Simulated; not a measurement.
Compare A (`[SiH3][AlH][CH2]CCl`) with its isomer B (`C[CH]([AlH2])[SiH2]Cl`).

Computed with an electronic-structure code on PBE0-D4/def2-TZVP structures; ΔE is electronic, products minus reactants. CCSD(T)/CBS adds triple-zeta CCSD(T) − MP2 to the extrapolated MP2 energy (def2 sets, frozen cores). DFT in def2-TZVPP. One conformer a species, not always the lowest. Close contacts that the SMILES don't draw, and that count in the energies: Cl···Al 2.56 Å in `C[CH]([AlH2])[SiH2]Cl`.

(1) Which is lower in electronic energy at CCSD(T)/CBS, and by how much? (Best estimate.)

(2) Give E(B) − E(A) in kcal/mol with HF/def2-TZVPP, CCSD/def2-TZVPP, MP2/def2-TZVPP, CCSD(T)/def2-TZVPP, B2PLYP, PBE0-D4, PBE-D4. (An estimate is asked.)

Largest T1 diagnostic: 0.011.

Results:

(1) The program gave: B, by 41.2 kcal/mol.

(2) Computed: HF/def2-TZVPP -38.4, CCSD/def2-TZVPP -40.0, MP2/def2-TZVPP -44.3, CCSD(T)/def2-TZVPP -40.4, B2PLYP -39.7, PBE0-D4 -39.5, PBE-D4 -37.7. None reverses the order clearly.

The D4 term adds −2.6 kcal/mol with B3LYP and −1.3 kcal/mol with PBE0; it sums over pairs of atoms, weighted by their polarisabilities, and B3LYP, whose exchange is more repulsive, gets the larger term. In def2-TZVPP, CCSD(T) changes the Hartree–Fock value by −1.9 kcal/mol (the triples alone add −0.4 kcal/mol) and MP2 changes it by −5.9 kcal/mol.

B3LYP here is the variant with VWN-RPA as its local correlation; programs differ in this.

Wall-clock times of runs on species here (13 atoms): PBE-D4/def2-TZVPP single point (2 runs), 3.1 to 3.6 s each; PBE0-D4/def2-TZVPP single point (2 runs), 4 to 4.9 s each; PBE0-D4/def2-TZVP relaxation (2 runs), 33 to 36 s each; CCSD(T)/def2-TZVPP single point (2 runs), 3.5 to 4.8 min each. They ran on 4 threads of Arm Neoverse V1 or Arm Neoverse V2. The hosts were shared with other jobs. The program was a development build.
